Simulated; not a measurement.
Isolated molecules relaxed with PBE0-D4/def2-TZVP; ΔE leaves out vibrations. CCSD(T)/CBS adds triple-zeta CCSD(T) − MP2 to the extrapolated MP2 energy (def2 sets, frozen cores). Functionals use def2-TZVPP. B3LYP here is the variant with VWN-RPA as its local correlation; programs differ in this. def2 core potentials past Kr. For Ge, In outer-core shells are correlated without core-valence functions, which leaves a few kJ/mol of doubt a bond. Scalar relativity is left out up to krypton. Each species was taken in one conformer, which may not be the lowest.

`[AlH2][InH][Cl]` + `OC[NH][GeH3]` → `[Cl][InH][GeH3]` + `OC[NH][AlH2]`  (redistribution)

Q: Is it downhill or uphill in electronic energy at CCSD(T)/CBS, and by how much? (Best estimate.)

A: Computed: Downhill: ΔE = -108.1 kJ/mol.

Q: What do these levels give: PBE-D4, ωB97X-V, PBE0, B3LYP, SCS-MP2/def2-TZVPP, HF/CBS(def2)? (An estimate is asked.)

A: Computed: PBE-D4 -106.3, ωB97X-V -105.0, PBE0 -106.1, B3LYP -111.1, SCS-MP2/def2-TZVPP -105.1, HF/CBS(def2) -101.7 kJ/mol.

Largest T1 diagnostic among the species: 0.014.

In def2-TZVPP, CCSD(T) changes the Hartree–Fock value by −5.0 kJ/mol (the triples alone add −0.8 kJ/mol) and MP2 changes it by −8.6 kJ/mol.

Wall times of runs on species here (6 to 11 atoms): PBE-D4/def2-TZVPP single point (4 runs), 2.5 to 3.2 s each on 2 to 4 threads; PBE0-D4/def2-TZVP vibrational analysis (3 runs), 1.7 to 2.5 min each on 2 threads. They ran on various AMD EPYC, Arm Neoverse and Intel Xeon processors. The hosts were shared, so the times are rough. The program was a development build.
